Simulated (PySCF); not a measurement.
A ladder of Hamiltonians for Rn⁸²⁺ (radon, charge +82)

Occupied: 1s1/2, 2s1/2. Hartree-Fock calculated with PySCF 2.14 in an even-tempered Gaussian basis (15 s from 25 bohr⁻², ratio 2.7; 13 p from 30 bohr⁻², ratio 2.7), Gaussian nucleus throughout. NR is non-relativistic, sf-X2C the spin-free one-electron X2C Hamiltonian, X2C adds the bare one-electron spin-orbit term, X2C-SNSO screens it by Boettger's factors, DC is four-component Dirac-Coulomb, and the Gaunt and Breit terms are added at first order (total energies over the DC spinors, levels after relaxing the spinors in that mean field). QED terms are absent. Levels marked empty are virtual spinors of this ion.

| Hamiltonian | E (hartree) | E − E(DC) (hartree) | CPU seconds |
| --- | --- | --- | --- |
| NR | -9109.6309 | 1175.7423 | 0.34 |
| sf-X2C | -10278.8694 | 6.5038 | 0.19 |
| X2C | -10278.8694 | 6.5038 | 0.19 |
| X2C-SNSO | -10278.8694 | 6.5038 | 0.19 |
| DC | -10285.3732 | 0.0000 | 4 |
| DC+Gaunt | -10273.2780 | 12.0952 | 6.6 |
| DC+Breit | -10273.5550 | 11.8182 | 50 |

```tsv
level (eV)	NR	sf-X2C	X2C	X2C-SNSO	DC	DC+Gaunt	DC+Breit
1s1/2	-98243.1	-110037.5	-110037.5	-110037.5	-110191.8	-109902.6	-109906.2
2s1/2	-23883.7	-27532.7	-27532.7	-27532.7	-27553.2	-27516.9	-27520.6
2p1/2 (empty)	-23393.0	-24689.1	-26927.3	-26861.2	-26887.2	-26821.6	-26829.6
2p3/2 (empty)	-23393.0	-24689.1	-23876.3	-23893.6	-23897.9	-23864.9	-23873.2
3s1/2 (empty)	-10334.2	-11578.4	-11578.4	-11578.4	-11584.0	-11573.9	-11575.5
```

```
interval (eV)   X2C  X2C-SNSO    DC  DC+Gaunt  DC+Breit
2p3/2 − 2p1/2  3051      2968  2989      2957      2956
```

Weight of the small component: 1s1/2 0.110, 2s1/2 0.0272, 2p1/2 0.0270, 2p3/2 0.0239, 3s1/2 0.0115.

Koopmans' value for the highest occupied level at DC+Breit: 27520.6 eV, against an ionisation energy of 27490 ± 170 eV (theoretical estimate listed by NIST; NIST Atomic Spectra Database, ionization energies); the former lacks relaxation, correlation, QED and recoil.

The whole ladder took 63 s of wall time on 1 thread of Neoverse-N1 (shared host), launched as `OMP_NUM_THREADS=1 python relrun2.py TASK.json OUT` (a driver that calls PySCF for each Hamiltonian).
